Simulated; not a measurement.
The numbers below are computed, except where a source is named.
Species: Fe14+. Configuration: [Ne] 3s1 3p(1/2: 1, 3/2: 0) (not the ground configuration).

Level of theory: Dirac Kohn-Sham, relativistic LDA (MacDonald-Vosko exchange, VWN5 correlation), spin-unpolarised, spherical densities, finite nucleus; Fermi nuclear charge, rms radius 3.7377 fm (a radial shooting solver on a logarithmic mesh with Libxc functionals).

Energy parts (eV):
part                      energy
total                 -32076.591
kinetic                32498.835
electron-nucleus      -70999.981
Hartree                 7498.695
exchange-correlation   -1074.140

Orbitals (lengths in bohr, moments of r in powers of bohr; r(max) is where P^2 peaks):
orbital,occ.,eigenvalue (eV),r(max),small-component weight
1s1/2,2,-7410.482,0.03839,8.69e-03
2s1/2,2,-1241.680,0.2219,1.63e-03
2p1/2,2,-1134.855,0.1769,1.62e-03
2p3/2,4,-1122.102,0.1793,1.60e-03
3s1/2,1,-440.8639,0.6365,5.27e-04
3p1/2,1,-407.7375,0.6207,5.05e-04
3p3/2,0,-405.0920,0.6254,5.01e-04

The highest occupied level is 3p1/2 at -407.74 eV. Summed over all electrons, <r^2> = 1.619 bohr^2, which gives a Langevin (diamagnetic) susceptibility term of -1.28 x 10^-6 cm^3/mol. The density falls to 0.001 e/bohr^3 at r = 1.55 bohr.

Time and hardware: the calculation behind this took 0.04 s of wall time on one thread (processor not recorded).
